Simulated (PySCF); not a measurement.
**Computed vibrations of [Lu(OCH3)2]+**

[Lu(OCH3)2]+ (singlet in the valence; each metal's 4f electrons, 14 of them, lie in its core potential, out of spins and levels). PySCF 2.14.0, RKS PBE0, Lu lcecp-1-SVP with ECP60, O def2-SVP, C def2-SVP, H def2-SVP; non-relativistic Hamiltonian with scalar-relativistic core potentials where named; density fitting; no spin-orbit coupling. Central differences of gradients.

```xyz
11

Lu    0.0000    0.0000   -0.3985
O     1.6168    0.0000    0.6267
C     2.6286    0.0000    1.6001
H     3.6170    0.0000    1.1153
H     2.5488    0.8940    2.2377
H     2.5488   -0.8940    2.2377
O    -1.6168    0.0000    0.6267
C    -2.6286    0.0000    1.6001
H    -3.6170    0.0000    1.1153
H    -2.5488   -0.8940    2.2377
H    -2.5488    0.8940    2.2377
```

Run from Python with OMP_NUM_THREADS=2. Where DIIS fails, smearing, a level shift and second-order steps follow.
It took 2.1 min on 2 threads of Arm Neoverse V2, with other jobs on the host.

Question: What are the harmonic wavenumbers and infrared intensities?

Answer: Modes are labelled in C2v; negative numbers are unstable modes, those under 60 cm⁻¹ near the noise; a finer grid moves soft modes by up to 10 cm⁻¹.
```tsv
cm⁻¹	km/mol	symmetry
-42	–	a2
-42	–	b2
58	0.0	a1
169	22.6	b1
189	0.0	a2
226	74.9	b2
255	34.4	a1
510	3.6	a1
510	85.5	b1
1171	4.5	b1
1172	2.3	b2
1172	8.9	a1
1173	0.0	a2
1194	550.9	b1
1230	194.8	a1
1466	15.2	b1
1467	1.6	a1
1468	1.0	b1
1469	0.0	a2
1470	10.3	a1
1470	22.4	b2
3050	46.8	b1
3051	23.0	a1
3156	17.1	b2
3156	0.0	a2
3157	6.4	b1
3157	9.3	a1
```

Question: Is this a minimum?

Answer: Probably not: 2 unstable, though so soft as to be near the noise; the lowest moves the atoms so:
```
Lu   0.00  0.00  0.00
O    0.00 -0.01  0.00
C    0.00 -0.01  0.00
H    0.00  0.39  0.00
H   -0.24 -0.22  0.26
H    0.24 -0.22 -0.26
O    0.00  0.01  0.00
C    0.00  0.01  0.00
H    0.00 -0.39  0.00
H    0.24  0.22  0.26
H   -0.24  0.22 -0.26
```

An lcecp potential fixes the number of 4f electrons, so in runs with it no electron can move into or out of that shell.
